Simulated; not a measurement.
Program: an electronic-structure code.

input.yaml

```yaml
crystal:
  periodic: [false, false, false]
  atoms:
    - { symbol: C, position_ang: [-1.440313, -1.794977, -0.472013] }
    - { symbol: C, position_ang: [-0.474073, -0.908184, -0.773256] }
    - { symbol: C, position_ang: [0.084058, 0.176653, 0.168391] }
    - { symbol: "N", position_ang: [-0.549919, 0.212259, 1.570942] }
    - { symbol: Si, position_ang: [1.955858, -0.120648, 0.413428] }
    - { symbol: Si, position_ang: [-0.21454, 1.891981, -0.619484] }
    - { symbol: H, position_ang: [-1.930623, -1.815597, 0.514514] }
    - { symbol: H, position_ang: [-1.788027, -2.54198, -1.201091] }
    - { symbol: H, position_ang: [-0.018669, -0.934562, -1.782817] }
    - { symbol: H, position_ang: [-0.466257, -0.802681, 1.914564] }
    - { symbol: H, position_ang: [-1.605492, 0.254004, 1.372867] }
    - { symbol: H, position_ang: [2.605888, -0.224033, -0.884458] }
    - { symbol: H, position_ang: [2.550967, 0.979142, 1.156057] }
    - { symbol: H, position_ang: [2.154457, -1.362817, 1.145436] }
    - { symbol: H, position_ang: [-1.644531, 2.158823, -0.665955] }
    - { symbol: H, position_ang: [0.44614, 2.928757, 0.15768] }
    - { symbol: H, position_ang: [0.315878, 1.903459, -1.974606] }
magnetization:
  spin_polarized: true
basis:
  gaussian: { orbitals: STO-3G }
hamiltonian:
  xc: pbe
  dispersion: d4
neb:
  order_check: false
  images: 8
  f_tol: 0.05
  max_iterations: 8
  climbing: false
  final_atoms:
    - { symbol: C, position: [-1.48757013, -1.78733921, -0.06068663] }
    - { symbol: C, position: [-0.42151273, -0.83825365, -0.57660282] }
    - { symbol: C, position: [0.11986154, 0.30037216, 0.22489342] }
    - { symbol: "N", position: [-0.35126207, 0.60797246, 1.6197883] }
    - { symbol: Si, position: [2.00875708, 0.06379648, 0.46170721] }
    - { symbol: Si, position: [-0.18017188, 1.94029511, -0.72244731] }
    - { symbol: H, position: [-2.39228912, -1.24081244, 0.28688797] }
    - { symbol: H, position: [-1.80015394, -2.49385191, -0.85174424] }
    - { symbol: H, position: [-0.00017598, -1.0168274, -1.58078165] }
    - { symbol: H, position: [-1.12979264, -2.3884745, 0.80632978] }
    - { symbol: H, position: [-1.07521956, -0.19611527, 1.79870002] }
    - { symbol: H, position: [2.6400073, -0.11216499, -0.83929387] }
    - { symbol: H, position: [2.58522917, 1.23024489, 1.11222975] }
    - { symbol: H, position: [2.23571472, -1.12351387, 1.27007259] }
    - { symbol: H, position: [-1.6120909, 2.17534594, -0.81608993] }
    - { symbol: H, position: [0.46331223, 3.04565097, -0.029367] }
    - { symbol: H, position: [0.37815891, 1.83327422, -2.06339659] }
  initial_path: idpp
```

Launched with:

```bash
$ dft run input.yaml --threads 1 --pin off --max-ram 2048MiB --backend cpu --events-out ev --progress --plain --runs-dir out
```

**Question.** What happens when this is run?

**Answer.** The input was rejected before any iteration.

```
Error: 17 input errors — fix all and re-run
  1. invalid value for `neb.final_atoms`: atom 0 takes position alone, and under basis.gaussian position_ang alone
  2. invalid value for `neb.final_atoms`: atom 1 takes position alone, and under basis.gaussian position_ang alone
  3. invalid value for `neb.final_atoms`: atom 2 takes position alone, and under basis.gaussian position_ang alone
  4. invalid value for `neb.final_atoms`: atom 3 takes position alone, and under basis.gaussian position_ang alone
  5. invalid value for `neb.final_atoms`: atom 4 takes position alone, and under basis.gaussian position_ang alone
  6. invalid value for `neb.final_atoms`: atom 5 takes position alone, and under basis.gaussian position_ang alone
  7. invalid value for `neb.final_atoms`: atom 6 takes position alone, and under basis.gaussian position_ang alone
[...]
 15. invalid value for `neb.final_atoms`: atom 14 takes position alone, and under basis.gaussian position_ang alone
 16. invalid value for `neb.final_atoms`: atom 15 takes position alone, and under basis.gaussian position_ang alone
 17. invalid value for `neb.final_atoms`: atom 16 takes position alone, and under basis.gaussian position_ang alone
```

Cost: the PBE-D4/STO-3G path search behind this (17 atoms in its input) lasted 0.04 s of wall time on one thread of Arm Neoverse N1. The host was shared, so the time is rough. The program was a development build.
